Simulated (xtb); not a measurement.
Species: C2H5N, SMILES `C=CN` (charge 0, multiplicity 1).

Question: Give a relaxed geometry from GFN2-xTB (xtb 6.7.1).

Answer: Several could match; the one computed here: the end point of this relaxation (other conformers can exist; outside a Z-matrix the atoms follow the SMILES, hydrogens last).
Cartesian coordinates (Å) in one orientation:
```xyz
8

C      1.153    -0.218     0.144
C      0.040     0.427    -0.179
N     -1.222    -0.137    -0.220
H      2.114     0.255     0.075
H      1.137    -1.245     0.469
H      0.069     1.457    -0.510
H     -1.991     0.486    -0.034
H     -1.300    -1.025     0.255
```
